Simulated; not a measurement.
Reactions of C2H5GaO (`[GaH2][CH]1CO1`).

Computed with an electronic-structure code on PBE0-D4/def2-TZVP structures; ΔE is electronic, products minus reactants. CBS: MP2 limit from def2 TZ/QZ plus the TZ coupled-cluster correction, frozen cores. This one scheme is used for every species. DFT in def2-TZVPP. B3LYP here is the variant with VWN-RPA as its local correlation; programs differ in this. For Ga outer-core shells are correlated without core-valence functions, which leaves a few kJ/mol of doubt a bond. Scalar relativity is left out up to krypton. One conformer a species, not always the lowest. Close contacts that the SMILES don't draw, and that count in the energies: Ga···O 2.24 Å in `O[SiH2][CH2][GaH2]`.

```tsv
reaction	CCSD(T)/CBS(def2) (eV)
`[GaH2][CH]1CO1` + `F[SiH3]` → `F[SiH2][GaH2]` + `C1CO1`	-0.19
`[GaH2][CH]1CO1` + `BO` → `BOC1CO1` + `[GaH3]`	0.51
`[GaH2][CH]1CO1` + `B1CN1` → `[GaH2][N]1BC1` + `C1CO1`	?
`[GaH2][CH]1CO1` + `C#C` → `C#[C][GaH2]` + `C1CO1`	-0.61
`[GaH2][CH]1CO1` + `CC=C=N` → `N=C=[CH][GaH2]` + `CC1CO1`	-0.79
`[GaH2][CH]1CO1` + `C[SiH2]O` → `O[SiH2][CH2][GaH2]` + `C1CO1`	-0.47
`[GaH2][CH]1CO1` + `[SiH3]N[SiH3]` → `[SiH3][N]([SiH3])[GaH2]` + `C1CO1`	-0.88
`[GaH2][CH]1CO1` + HCl → `[Cl][GaH2]` + `C1CO1`	?
```

Problem. Fill in the missing values. (Best estimate.)

Solution. The calculation gave: `[GaH2][CH]1CO1` + `B1CN1` → `[GaH2][N]1BC1` + `C1CO1`: -0.90 eV; `[GaH2][CH]1CO1` + HCl → `[Cl][GaH2]` + `C1CO1`: -1.50 eV.

Largest T1 diagnostic: 0.015, for `N=C=[CH][GaH2]`.

Wall times of runs on species here (2 to 12 atoms): PBE0-D4/def2-TZVPP single point (20 runs), 0.2 to 5.5 s each on 2 to 4 threads; PBE0-D4/def2-TZVP vibrational analysis (20 runs), 1.5 s to 3.2 min each on 2 to 4 threads, plus one NVIDIA H100 GPU for one of the runs. They ran on various AMD EPYC, Arm Neoverse and Intel Xeon processors (where recorded). Some hosts and some GPUs were shared, so the times are rough. The program was a development build.
